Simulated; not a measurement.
Reactions of C7H12O2, SMILES `CC(=O)C=C(O)C(C)C`.

Isolated molecules relaxed with PBE0-D4/def2-TZVP; ΔE leaves out vibrations. CCSD(T)/CBS adds triple-zeta CCSD(T) − MP2 to the extrapolated MP2 energy (def2 sets, frozen cores). This one scheme is used for every species, atoms too. For atomizations the MP2-based limit and the directly extrapolated one differ by several kJ/mol either way, and by 10 to 25 for some Ge, Se and Sn compounds, so smaller differences from it don't rank the levels. Double bonds are as drawn, so ΔE can hold a change between cis and trans. Functionals use def2-TZVPP. B3LYP here is the variant with VWN-RPA as its local correlation; programs differ in this. Open shells (•) are unrestricted, without spin–orbit coupling. Spin–orbit coupling would lower the free atoms: a little for C, O. Elements past krypton have def2 core potentials. Bonds to Cd are less sure, by a few kJ/mol each and by 10 to 20 or more in all where they break to atoms, as the def2 sets lack core-valence functions. One conformer a species, not always the lowest.

| reaction | B3LYP-D4 (eV) | ωB97X-V (eV) | B2PLYP (eV) | ωB97M-V (eV) |
| --- | --- | --- | --- | --- |
| `CC(=O)/C=C(\O)C(C)C` → `CC(=O)CC(=O)C(C)C` | 0.26 | 0.13 | 0.23 | 0.18 |
| `CC(=O)/C=C(\O)C(C)C` + `CC(C)C` → `CC(C)/C(O)=C/C(=O)C(C)(C)C` + CH₄ | -0.07 | -0.10 | -0.01 | -0.12 |
| `CC(=O)/C=C(\O)C(C)C` → `CCC(C(C)=O)C(C)=O` | 0.27 | 0.14 | 0.26 | 0.18 |
| `CC(=O)/C=C(\O)C(C)C` + `[AlH2][Cl]` → `C[CH](C)[AlH][Cl]` + `CC(=O)/C=C\O` | 0.08 | 0.13 | 0.08 | 0.09 |
| `CC(=O)/C=C(\O)C(C)C` + H₂ → `CC(=O)/C=C\O` + propane | -0.31 | -0.29 | -0.38 | -0.29 |
| `CC(=O)/C=C(\O)C(C)C` → `CCC(=O)/C=C(\O)CC` | 0.03 | 0.02 | 0.02 | 0.03 |
| `CC(=O)/C=C(\O)C(C)C` → `CC(C)(C)C(=O)CC=O` | 0.61 | 0.45 | 0.57 | 0.48 |
| `CC(=O)/C=C(\O)C(C)C` + `[OH][Cd][OH]` → `CC(C)[O][Cd][OH]` + `CC(=O)/C=C\O` | 0.59 | 0.62 | 0.60 | 0.63 |
| `CC(=O)/C=C(\O)C(C)C` → `CCC(=O)CC(=O)CC` | 0.24 | 0.11 | 0.21 | 0.17 |
| `CC(=O)/C=C(\O)C(C)C` → 7 C• + 12 H• + 2 O• | 92.59 | 92.60 | 91.68 | 92.77 |

(1) Give the CCSD(T)/CBS values in the same order. (Estimate.)

Largest T1 diagnostic: 0.017, for `[OH][Cd][OH]`.

## Answers

(1) The calculation gave: 0.17, -0.14, 0.17, 0.11, -0.27, 0.03, 0.44, 0.67, 0.17, 92.37 eV.

Wall times of runs on species here (2 to 30 atoms): PBE0-D4/def2-TZVPP single point (16 runs), 0.05 to 16 s each on 2 to 11 threads, plus one NVIDIA H100 GPU for 8 of the runs; wB97X-V/def2-TZVPP single point (16 runs), 0.15 to 16 s each on 2 to 11 threads, plus one NVIDIA H100 GPU for 8 of the runs; PBE0-D4/def2-TZVP relaxation (16 runs), 0.15 to 84 s each on 2 to 11 threads, plus one NVIDIA H100 GPU for 8 of the runs; PBE0-D4/def2-TZVP vibrational analysis (9 runs), 0.15 s to 3.1 min each on 2 to 4 threads, plus one NVIDIA H100 GPU for one of the runs. They ran on various AMD EPYC, Arm Neoverse and Intel Xeon processors (where recorded). Some hosts and some GPUs were shared, so the times are rough. The program was a development build.
